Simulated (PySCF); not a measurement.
## Ra⁺: ionisation energy

Ra⁺ [Rn] 7s1 (2S) → Ra²⁺ [Rn] (1S), as a difference of total energies. Calculation: PySCF 2.14, in ANO-RCC-VTZP (9s8p5d3f2g, 97 functions); scalar relativity by spin-free X2C-1e. Correlated levels: valence and next inner shell: [Xe] 4f14 5d10 frozen. The calculations carry no spin-orbit coupling.

```csv
method,ionisation energy (eV)
UHF,9.438
LDA,10.457
PBE0,10.127
r2SCAN,9.948
SCS-MP2 (valence and next inner shell),9.865
```

Task: Estimate what PBE gives.

Result: 10.257 eV, closest to PBE0 among the rows shown.

Task: Estimate what MP2 (valence and next inner shell) gives.

Result: 9.966 eV, closest to r2SCAN among the rows shown.

Errors of the correlated levels include the incompleteness of this basis and the frozen core.

For comparison: 10.147 eV (measured; NIST Atomic Spectra Database, ionization energies).
